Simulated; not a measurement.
A set of 12 reactions (redistribution), with CCSD(T)/CBS values in kJ/mol:

```
                                                                                                                                                           reaction     ΔE
                                                                                   `[CH3][In]([OH])[Br]` + `C[O][SbH][SiH3]` → `[OH][InH][Br]` + `CC[O][SbH][SiH3]`   27.5
                                                                                      `[CH3][AlH][SiH2]Cl` + `N[SiH2]CCF` → `N[SiH2]C[SiH2]Cl` + `[CH3][AlH][CH2]F`  -20.3
                                                                      `[NH2][Ga]([F])[Cl]` + `[SiH3][CH2][AlH][Br]` → `[F][Ga]([Cl])[Br]` + `[NH2][AlH][CH2][SiH3]`    2.5
                                                                                `C=C[SiH2]N[SiH2]O` + `F[SiH](F)S[SiH3]` → `C=C[SiH2]S[SiH](F)F` + `O[SiH2]N[SiH3]`   -4.4
                                                                                                                   `COB(N)OC` + `[SH][Au]` → `COB(N)S` + `C[O][Au]`  214.6
`C[N](C)[Ti]1234([CH3])([CH3])[C@@H]5[C@H]1[C@H]2[C@@]3(C)[C@@H]54` + `CB(N)CCl` → `C[N](C)[Ti]1234([CH3])([NH2])[C@@H]5[C@H]1[C@H]2[C@@]3(C)[C@@H]54` + `CB(C)CCl`   18.3
                                                                           `[CH3][Sb]([CH3])[SiH3]` + `O=[C](S)[GaH2]` → `[CH3][Sb]([SiH3])[SH]` + `C[C](=O)[GaH2]`  -54.7
                                                                                                                    `O=CS[SiH2]O` + `BOCO` → `OCO[SiH2]O` + `BSC=O`   12.2
                                                                                                            `BB(C)[SiH2]F` + `[SiH3]I` → `F[SiH2][SiH3]` + `BB(C)I`  -12.3
                                                                                           `C[NH][Ga]([F])[F]` + `C=N[SiH2]Cl` → `[F][Ga]([F])[Cl]` + `C=N[SiH2]NC`   -6.3
                                                                                                                    `C[SiH](F)BS` + `OBCO` → `OBBS` + `C[SiH](F)CO`   23.9
                                                                                          `C[SiH2]N[SiH3]` + `C#[C][AlH][CH3]` → `[CH3][AlH][SiH2]C` + `C#CN[SiH3]`  185.9
```

Program: an electronic-structure code. Geometries: PBE0-D4/def2-TZVP. ΔE: electronic, gas phase. CCSD(T)/CBS is the MP2 limit (def2-TZVPP, def2-QZVPP) plus CCSD(T) − MP2 in def2-TZVPP, frozen cores. This one scheme is used for every species. Functionals use def2-TZVPP. B3LYP here is the variant with VWN-RPA as its local correlation; programs differ in this. def2 core potentials past Kr. For Au, Br, Ga, I, In, Sb, Ti outer-core shells are correlated without core-valence functions, which leaves a few kJ/mol of doubt a bond. Scalar relativity is left out up to krypton. Each species was taken in one conformer, which may not be the lowest. Close contacts that the SMILES don't draw, and that count in the energies: I···B 2.66 Å in `BB(C)I`.

(1) Give the mean, mean absolute and largest difference (level minus CCSD(T)/CBS, kJ/mol) for: r2SCAN-D4, PBE0-D4, ωB97M-V, B2PLYP, r2SCAN, B3LYP, HF/def2-TZVPP, MP2/def2-TZVPP, CCSD(T)/def2-TZVPP, MP2/def2-QZVPP, SCS-MP2/def2-QZVPP, HF/CBS(def2), MP2/CBS(def2), CCSD/CBS(def2). (Estimate.)

The largest T1 diagnostic in the set is 0.033, for `C[O][Au]` (customary mark 0.02).

CCSD(T)/CBS is a level of theory with its own doubt, and the functionals carry their triple-zeta basis error, so these figures describe this set and don't rank the functionals.

Answers

(1) The calculation gave: 
```json
{"level": "r2SCAN-D4", "mean": "-3.5", "mean absolute": "4.8", "largest": "-16.8"}
{"level": "PBE0-D4", "mean": "-3.2", "mean absolute": "6.5", "largest": "-34.3"}
{"level": "ωB97M-V", "mean": "-1.5", "mean absolute": "4.2", "largest": "8.4"}
{"level": "B2PLYP", "mean": "-1.7", "mean absolute": "3.0", "largest": "-7.2"}
{"level": "r2SCAN", "mean": "-3.4", "mean absolute": "4.7", "largest": "-17.1"}
{"level": "B3LYP", "mean": "-2.4", "mean absolute": "5.4", "largest": "-19.0"}
{"level": "HF/def2-TZVPP", "mean": "1.6", "mean absolute": "10.9", "largest": "26.7"}
{"level": "MP2/def2-TZVPP", "mean": "0.4", "mean absolute": "3.3", "largest": "7.4"}
{"level": "CCSD(T)/def2-TZVPP", "mean": "-1.4", "mean absolute": "2.8", "largest": "-5.5"}
{"level": "MP2/def2-QZVPP", "mean": "1.3", "mean absolute": "3.3", "largest": "9.5"}
{"level": "SCS-MP2/def2-QZVPP", "mean": "1.1", "mean absolute": "3.0", "largest": "10.1"}
{"level": "HF/CBS(def2)", "mean": "1.7", "mean absolute": "11.1", "largest": "27.4"}
{"level": "MP2/CBS(def2)", "mean": "1.9", "mean absolute": "3.8", "largest": "10.1"}
{"level": "CCSD/CBS(def2)", "mean": "1.1", "mean absolute": "2.4", "largest": "7.5"}
```

Wall times of runs on species here (3 to 31 atoms): PBE0-D4/def2-TZVPP single point (48 runs), 1.2 to 9.6 s each on 2 to 11 threads, plus one NVIDIA H100 GPU for 5 of the runs; CCSD(T)/def2-QZVPP single point (3 runs), 4.1 to 7.5 s each on one NVIDIA H100 GPU, with 2 threads; B97M-V/def2-TZVPP single point (32 runs), 3.1 to 20 s each on 2 to 11 threads, plus one NVIDIA H100 GPU for 2 of the runs; MP2/def2-QZVPP single point (45 runs), 3.9 to 59 s each on 2 to 11 threads, plus one NVIDIA H100 GPU for 6 of the runs; PBE0-D4/def2-TZVP relaxation (48 runs), 7 s to 7.7 min each on 2 to 11 threads, plus one NVIDIA H100 GPU for 6 of the runs; PBE0-D4/def2-TZVP vibrational analysis (30 runs), 16 s to 6.4 min each on 2 to 8 threads, plus one NVIDIA H100 GPU for one of the runs. They ran on various AMD EPYC, Arm Neoverse and Intel Xeon processors (where recorded). Some hosts and some GPUs were shared, so the times are rough. The program was a development build.
